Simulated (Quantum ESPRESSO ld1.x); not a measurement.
Results of a calculation; reference values are marked as such.
The lawrencium ion Lr+, configuration [Rn] 5f14 7s1 7p1 (not the ground configuration). Level of theory: scalar-relativistic Kohn-Sham, PBE, spin-unpolarised, spherical densities, point nucleus (ld1.x of Quantum ESPRESSO 7.5).

Normalised radial functions P(r) = r R(r), r in bohr:

```
   r/bohr * 5s, o 5p, + 6s (the largest magnitude, 1.67, reaches the edge; | marks zero, & curves that meet)
0.0004873                             o+*
0.0005718                             o+ *
0.0006764                             o+ *
0.0007938                             o+ *
0.0009315                             o + *
 0.001102                             o + *
 0.001293                             o + *
  0.00153                             o +  *
 0.001795                             o +  *
 0.002106                             o +  *
 0.002492                             |o+  *
 0.002924                             |o+   *
 0.003432                             |o +  *
 0.004059                             |o +  *
 0.004764                             | &   *
  0.00559                             | &  *
 0.006613                             | &  *
  0.00776                             | +o*
  0.00918                             |+ *o
  0.01077                             |&  o
  0.01264                             &    o
  0.01495                           *+|     o
  0.01755                         * + |      o
  0.02059                       *  +  |      o
  0.02436                     *    +  |       o
  0.02859                     *   +   |      o
  0.03355                     *   +   |      o
  0.03969                       *  +  |    o
  0.04657                          * +| o
  0.05509                           o |&
  0.06465                        o    |  +  *
  0.07587                    o        |   +     *
  0.08975                   o         |    +      *
   0.1053                   o         |   +     *
   0.1236                       o     | +  *
   0.1462                          *+ o
   0.1716                  *     +    |      o
    0.203             *        +      |            o
   0.2382              *        +     |              o
   0.2795                      *    + |          o
   0.3306                             | o + *
    0.388                    o        |        +        *
   0.4553          o                  |         +              *
   0.5386    o                        |     +                    *
   0.6321     o                      +|                      *
   0.7418         o          +        |               *
   0.8775              + o            |        *
     1.03           +         o       |   *
    1.218            +            o   | *
    1.429               +            o*
    1.677                   +         &
    1.984                       +     &
    2.329                          +  &
    2.733                            +&
    3.233                             &
    3.793                             &
    4.452                             &
    5.266                             &
     6.18                             &
     7.31                             &
    8.579                             &
    10.07                             &
    11.91                             &
    13.98                             &
```

5s: eigenvalue -509.62 eV, 4 radial nodes at r = 0.0123, 0.0524, 0.137, 0.308 bohr, <r> = 0.534 bohr, 90 % of the charge inside 0.752 bohr. 5p: eigenvalue -329.22 eV, 3 radial nodes at r = 0.0512, 0.146, 0.341 bohr, <r> = 0.610 bohr, 90 % of the charge inside 0.866 bohr. 6s: eigenvalue -81.050 eV, 5 radial nodes at r = 0.0123, 0.0522, 0.135, 0.294, 0.624 bohr, <r> = 1.17 bohr, 90 % of the charge inside 1.66 bohr.

Cost: the calculation behind this took 0.84 s of wall time on one thread (processor not recorded).
